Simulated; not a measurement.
A set of 12 reactions (hydrogenolysis), with CCSD(T)/CBS values in kJ/mol:

```csv
reaction,ΔE
`C[Si@H]1O[C@@H]1I` + H₂ → `C[SiH]1CO1` + HI,-51.1
`C[CH](C)[Ge][F]` + H₂ → `C[CH](C)[GeH]` + H–F,99.2
`FC(F)(F)[O][GeH2][Cl]` + H₂ → `FC(F)(F)[O][GeH3]` + HCl,52.4
`C#CCCN` + H₂ → `C#CCC` + NH₃,-95.1
`[OH][GeH]([F])[SiH3]` + H₂ → `[OH][GeH2][SiH3]` + H–F,55.3
`CC(C)[Si]C(C)C` + H₂ → `CC(C)[SiH]` + `CCC`,-30.4
`[F][Ga]([Cl])[Cl]` + H₂ → `[Cl][GaH][Cl]` + H–F,44.6
`ICCI` + H₂ → `CI` + `CI`,-46.8
`C[SiH](F)B[SiH3]` + H₂ → `C[SiH2]B[SiH3]` + H–F,113.7
`CC[Si]S` + H₂ → `C[Si]S` + CH₄,-86.0
`FCC(F)CF` + H₂ → `CC(F)CF` + H–F,-117.0
`BC1=C[SiH2]O1` + H₂ → `C1=C[SiH2]O1` + BH₃,9.0
```

Gas-phase electronic energies from the program, PBE0-D4/def2-TZVP geometries. CCSD(T)/CBS adds triple-zeta CCSD(T) − MP2 to the extrapolated MP2 energy (def2 sets, frozen cores). This one scheme is used for every species. Functionals use def2-TZVPP. def2 core potentials past Kr. For Ga, Ge, I outer-core shells are correlated without core-valence functions, which leaves a few kJ/mol of doubt a bond. Scalar relativity is left out up to krypton. One conformer a species, not always the lowest.

(1) Give the mean, mean absolute and largest difference (level minus CCSD(T)/CBS, kJ/mol) for: PBE-D4, r2SCAN-D4, ωB97X-V, B2PLYP, PBE, PBE0, HF/def2-TZVPP, MP2/def2-TZVPP, SCS-MP2/def2-TZVPP, CCSD/def2-TZVPP, CCSD(T)/def2-TZVPP, HF/def2-QZVPP, MP2/def2-QZVPP, SCS-MP2/def2-QZVPP. (An estimate is asked.)

The largest T1 diagnostic in the set is 0.014, for `C[Si]S` (customary mark 0.02).

CCSD(T)/CBS is a level of theory with its own doubt, and the functionals carry their triple-zeta basis error, so these figures describe this set and don't rank the functionals.

## Answers

(1) Computed: 
```tsv
level	mean	mean absolute	largest
PBE-D4	3.2	5.6	12.9
r2SCAN-D4	4.6	7.4	15.1
ωB97X-V	1.0	7.1	14.6
B2PLYP	-0.8	7.1	-14.8
PBE	-1.2	6.0	-22.8
PBE0	-6.2	7.0	-24.6
HF/def2-TZVPP	-12.9	16.1	-37.0
MP2/def2-TZVPP	3.3	3.7	9.8
SCS-MP2/def2-TZVPP	1.3	3.6	10.7
CCSD/def2-TZVPP	-4.9	5.8	-15.3
CCSD(T)/def2-TZVPP	-0.9	2.8	-6.7
HF/def2-QZVPP	-12.5	16.3	-36.8
MP2/def2-QZVPP	4.0	4.8	8.8
SCS-MP2/def2-QZVPP	1.8	2.9	8.2
```

Wall times of runs on species here (2 to 21 atoms): PBE-D4/def2-TZVPP single point (32 runs), 0.1 to 4.8 s each on 2 to 4 threads, plus one NVIDIA H100 GPU for 2 of the runs; CCSD(T)/def2-QZVPP single point (10 runs), 0.15 to 63 s each on 2 to 4 threads, plus one NVIDIA H100 GPU for 2 of the runs; PBE0-D4/def2-TZVP relaxation (32 runs), 0.15 s to 2.1 min each on 2 to 4 threads, plus one NVIDIA H100 GPU for 2 of the runs; PBE0-D4/def2-TZVP vibrational analysis (27 runs), 0.15 s to 6.8 min each on 2 to 4 threads. They ran on various AMD EPYC, Arm Neoverse and Intel Xeon processors (where recorded). Some hosts and some GPUs were shared, so the times are rough. The program was a development build.
